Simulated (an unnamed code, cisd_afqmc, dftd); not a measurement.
System: C₂HF₃, charge 0, singlet. C2HF3 (1,1,2-trifluoroethene, SMILES FC=C(F)F).
B3LYP-D3(BJ)/def2-TZVP minimum from the unnamed code:
```xyz
6

F      1.7095     0.7692     0.1822
C      0.9284    -0.3166     0.0722
C     -0.3821    -0.1948    -0.0416
F     -1.0399     0.9450    -0.0594
F     -1.1931    -1.2324    -0.1525
H      1.4347    -1.2680     0.0833
```
Charge 0, spin multiplicity 1.

Quantity: enthalpy of formation at 298 K (by atomisation, with harmonic B3LYP-D3(BJ) thermal terms and the atoms' measured values of the G2/97 table; no spin-orbit terms), in kJ/mol. UHF or UKS for unpaired electrons; spin-orbit terms are left out. Cores are frozen in correlated methods. Rows without X2C or -DK are non-relativistic. The Monte Carlo rows (phaseless AFQMC, CISD trial, step 0.005/hartree) carry one-sigma bars that omit the constraint's bias. Outlying blocks are dropped, and bars are widened where a walk drifts. Over all cases where full CI ran beside it in this data, AFQMC minus full CI had a median of +0.1 mEh and passed +0.4 mEh in a tenth of the cases. CBS(X,Y): correlation extrapolated as X^-3, Hartree-Fock from the larger set. A bracket is a step between two methods taken in the basis named. Functionals run without relativity, which enters their misses. 'core' is core correlation in cc-pwCVTZ, 'X2C' scalar relativity in cc-pVTZ-DK, both at CCSD(T). For partners of very few electrons the exact lower level stands in for a higher one.

Measured: -117.2 kcal/mol, -490.5 kJ/mol (CRC Handbook, as tabulated in the package chemicals); atomic spin-orbit terms, which the calculations lack, would raise the computed values.

| level | program | enthalpy of formation at 298 K (kJ/mol) | error against that value |
|---|---|---|---|
| PBE-D3(BJ)/def2-TZVPD | unnamed code + dftd3 | -646.6 | -156.1 |
| PBE0-D3(BJ)/def2-TZVPD | unnamed code + dftd3 | -530.1 | -39.6 |
| MP2/cc-pVTZ | unnamed code | -534.9 | -44.4 |
| CCSD(T)/cc-pVQZ | unnamed code | -466.4 | 24.1 |
| CCSDT(Q)/cc-pVDZ | unnamed code | -271.4 | 219.1 |
| AFQMC/CISD/cc-pVTZ | cisd_afqmc | -426.0 ± 1.2 | 64.5 |
| CCSD(T)/CBS(cc-pVTZ,cc-pVQZ) + [CCSDT(Q) - CCSD(T)]/cc-pVDZ + core + X2C | unnamed code | -506.4 | -15.9 |

The highest level lies far from the tabulated value, which was not checked at its source: missing terms (atomic spin-orbit among them), remaining basis-set error or a fault of the table are possible.
